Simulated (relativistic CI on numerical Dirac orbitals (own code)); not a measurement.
## Electric-dipole lines of Bk7+

Method of calculation: Dirac-Coulomb-Breit CI, KLI orbitals optimised for each configuration, model QED, unscaled Slater integrals (own radial code, finite nucleus).

CI space (outside the closed core [Xe] 4f14 5d10 6p6): 5f⁴6s², 5f³6s²6d, 5f³6s²7s, 5f³6s²5g, 5f⁵6s, 5f²6s²7s7p, 5f²6s²6d², 5f6s²6d³, 5f6s²6d²7s, 5f6s²5g6d², 5f²6s²6d7s, 5f6s²6d7s², 5f6s²5g6d7s, 5f²6s²7s², 5f6s²5g7s². Double excitations out of closed p, d and f shells are left out; levels of such configurations are missing from the list, as are those of other unlisted configurations, and high levels can miss mixing partners.

```csv
λ vac (Å),Lower,Upper,A (s⁻¹),log gf,S velocity/length
404.91,5f⁴6s² ⁵I7 [5],5f³6s²6d ⁵H°6 [184],7.49e+09,0.38,0.73
406.83,5f⁴6s² ⁵I4 [1],5f³6s²6d ⁵H°3 [124],4.22e+09,-0.14,0.78
409.14,5f⁴6s² ³L9 [49],5f³6s²6d ³K°8 [373],1.49e+10,0.80,0.74
409.18,5f⁴6s² ⁵I5 [2],5f³6s²6d ⁵H°4 [137],7.71e+09,0.24,0.76
409.40,5f⁴6s² ⁵I8 [8],5f³6s²6d ³I°7 [192],7.72e+09,0.46,0.74
409.69,5f⁴6s² ⁵I6 [3],5f³6s²6d ⁵H°5 [155],7.83e+09,0.34,0.75
410.16,5f⁴6s² ³M8 [17],5f³6s²6d ³L°7 [242],7.34e+09,0.44,0.75
410.17,5f⁴6s² ³M9 [28],5f³6s²6d ³L°8 [300],1.45e+10,0.79,0.74
410.78,5f⁴6s² ⁵I4 [1],5f³6s²6d ⁵H°3 [121],4.45e+09,-0.10,0.75
411.01,5f⁴6s² ³M8 [37],5f³6s²6d ³I°7 [316],1.06e+10,0.61,0.75
411.59,5f⁴6s² ³L8 [26],5f³6s²6d ³K°7 [290],9.57e+09,0.56,0.75
411.91,5f⁴6s² ³L7 [15],5f³6s²6d ³K°6 [221],6.86e+09,0.36,0.75
412.18,5f⁴6s² ³M10 [43],5f³6s²6d ³L°9 [343],1.29e+10,0.79,0.75
412.61,5f⁴6s² ³K6 [13],5f³6s²6d ³I°5 [210],6.28e+09,0.25,0.77
424.92,5f⁴6s² ⁵I5 [2],5f³6s²6d ⁵I°5 [120],6.84e+09,0.31,0.84
425.96,5f⁴6s² ⁵I8 [8],5f³6s²6d ³K°8 [154],6.66e+09,0.49,0.86
426.01,5f⁴6s² ⁵I7 [5],5f³6s²6d ³K°7 [143],3.39e+09,0.14,0.87
426.12,5f⁴6s² ⁵I6 [3],5f³6s²6d ⁵I°6 [130],6.47e+09,0.36,0.84
426.79,5f⁴6s² ³L7 [15],5f³6s²6d ³L°7 [179],5.21e+09,0.33,0.85
429.75,5f⁴6s² ⁵I4 [1],5f³6s²6d ⁵I°4 [111],7.75e+09,0.29,0.86
```

Terms are leading LS components. Brackets give the number of a level in order of energy, since labels repeat. The list gives strong lines, with weight on those to low levels, among the lowest 400 of 4417 levels, so that lines to higher ones, which can be the strongest, are missing. Levels whose partners in the same complex of configurations lie outside the list can be far off, and so can their lines. Rates are taken at the computed energies, electric ones in the length gauge. A velocity-to-length ratio far from 1 marks an uncertain rate.

At this charge configurations can still be misplaced by up to about 7 % of their energy. Terms inside the open d or f shell come out 10 to 20 % too wide with unscaled integrals. Levels and lines within the n = 5 or 6 shells can be off by up to 10 % or somewhat more, and those that change n by about 2 %, since core polarisation is missing.

LS names give the leading component of a level, which can be under half, so a name can repeat, a term be missing and a line seem to break the LS rules.

Timing: the run behind this took 5.7 s of wall time on one thread of Arm Neoverse V1. The host was shared with other jobs.
